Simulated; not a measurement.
Cartesian coordinates in Å:
```
C -0.3494 -1.9620 0.4439
N -0.1057 -0.5990 0.1348
Nb 0.1928 1.0808 -0.2448
O 1.3735 1.1612 -1.7452
O -1.4774 1.9102 -0.6619
O 0.9905 1.9111 1.2803
H 0.1734 -2.6258 -0.2541
H -1.4189 -2.1951 0.3886
H -0.0067 -2.2055 1.4561
H 1.7708 0.4518 -2.2493
H -2.3573 1.5352 -0.6803
H 1.2145 1.5371 2.1318
```

Total charge 0; spin multiplicity 1. Nb: def2 effective core potential.

Problem. List the CAM-B3LYP/def2-TZVPP orbital energies in eV (the Gaussian-basis code of the program). (Best estimate.)

Solution. The calculation gave: Occupied: -522.24, -522.24, -522.24, -390.95, -279.57, -67.30, -41.92, -41.71, -41.71, -28.57, -28.28, -28.28, -24.84, -18.94, -15.41, -15.41, -15.16, -13.68, -13.68, -13.25, -11.92, -11.92, -11.37, -10.54, -10.54, -10.29, -8.75, -8.75. Lowest empty: 0.44, 0.98, 0.98, 1.27, 1.27, 1.36, 2.04, 2.04.
